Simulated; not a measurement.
The table gives one normalised radial function P(r) = r R(r) of Bk95+ in [He] (r in bohr). Method: non-relativistic Kohn-Sham, PBE, spin-polarised, spherical densities, point nucleus; relativity is left out, which matters for an element this heavy; computed with a radial shooting solver on a logarithmic mesh with Libxc functionals.

r	P
0.000647	1.1573
0.0007009	1.2471
0.0007532	1.3335
0.000816	1.4358
0.0008769	1.5339
0.0009499	1.6499
0.001021	1.7609
0.001106	1.8919
0.001188	2.0169
0.001287	2.1640
0.001384	2.3040
0.001487	2.4513
0.001611	2.6237
0.001731	2.7869
0.001875	2.9771
0.002015	3.1562
0.002183	3.3639
0.002346	3.5583
0.002541	3.7824
0.002731	3.9906
0.002958	4.2287
0.003179	4.4481
0.003444	4.6964
0.003701	4.9228
0.003977	5.1505
0.004309	5.4031
0.00463	5.6283
0.005016	5.8734
0.00539	6.0869
0.005839	6.3132
0.006275	6.5039
0.006798	6.6978
0.007306	6.8526
0.007914	6.9986
0.008505	7.1029
0.00914	7.1782
0.009901	7.2237
0.01064	7.2272
0.01153	7.1859
0.01239	7.1056
0.01342	6.9666
0.01442	6.7956
0.01562	6.5547
0.01679	6.2933
0.01819	5.9561
0.01954	5.6140
0.02117	5.1970
0.02275	4.7947
0.02445	4.3735
0.02649	3.8925
0.02846	3.4566
0.03083	2.9792
0.03314	2.5642
0.0359	2.1289
0.03858	1.7670
0.04179	1.4044
0.04491	1.1173
0.04865	0.8441
0.05228	0.6393
0.05664	0.4553
0.06086	0.3256

Which n and l does it have? It may be an empty orbital.

Answer. n = 1, l = 0: the number of nodes gives n - l - 1 = 0, the rise at small r (about r^(l+1)) gives l, and the extent must fit the shell. The curve is that of 1s. 1s: eigenvalue -125754 eV, 0 radial nodes, <r> = 0.0155 bohr, 90 % of the charge inside 0.0276 bohr.

Cost: the run behind this took 0.04 s of wall time on one thread (processor not recorded).
